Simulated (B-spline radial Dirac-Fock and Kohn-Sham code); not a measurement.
**Run log: Rf**

ΔSCF core binding energies without Breit or QED terms, calculated with a radial atomic solver. Keys: rel is the Hamiltonian (dirac, or spin-free x2c and nr, where L3 and M5 stand for the whole 2p and 3d shells), method is hf or an exchange,correlation pair (spin-unpolarised, also for the hole states), nuc the nuclear model, radius_factor scales its radius, rmax is the box in bohr, h the logarithmic mesh step, order the B-spline order, points the quadrature points per cell, c_factor scales the speed of light, and damp, ndamp, maxit and tol steer the iteration. The run stops when the commutator error falls below 10·tol·max(1, Z/10), or the numerical noise floor, and the energy has settled to about 1e-8 Ha; the virial ratio is −V/T.

Input (task.json):

```json
{"items": [{"Z": 104, "q": 0, "cfg": [[1, 0, 2], [2, 0, 2], [2, 1, 6], [3, 0, 2], [3, 1, 6], [3, 2, 10], [4, 0, 2], [4, 1, 6], [4, 2, 10], [4, 3, 14], [5, 0, 2], [5, 1, 6], [5, 2, 10], [5, 3, 14], [6, 0, 2], [6, 1, 6], [6, 2, 2], [7, 0, 2]], "A": 267, "rrms": 5.9532, "do": "settings", "holes": ["K", "L3", "M5"],
  "settings": [{"rel": "dirac", "method": "hf", "nuc": "fermi", "radius_factor": 1.0, "rmax": 45.0, "h": 0.3, "order": 8, "points": 10, "c_factor": 1.0, "maxit": 60, "damp": 0.0, "ndamp": 3, "tol": 1e-08}]}]}
```

Command: `python xray2_run.py task.json out`

Ground-state iterations:

```
iter   energy (Ha)        error
   1   -38687.80174313  6.21e+00
   2   -38690.88342344  4.11e-01
   3   -38690.62726585  3.45e-01
   4   -38648.60152806  9.17e-01
   5   -38663.05412862  1.28e+00
   6   -38687.33677229  4.99e-01
   7   -38692.35769758  9.67e-02
   8   -38692.66386898  2.78e-02
   9   -38692.68157347  1.18e-02
  10   -38692.68624526  1.15e-03
  11   -38692.68629021  2.79e-04
  12   -38692.68629620  8.19e-05
  13   -38692.68629645  7.63e-06
  14   -38692.68629646  5.70e-07
```

The ground state converged in 14 iterations, with total energy -38692.68630 Ha, virial ratio 1.75450 and highest orbital energy -5.12 eV. ΔSCF binding energies: K (1s) 157948.7 eV, L3 (2p3/2) 22964.5 eV, M5 (3d5/2) 5029.9 eV.
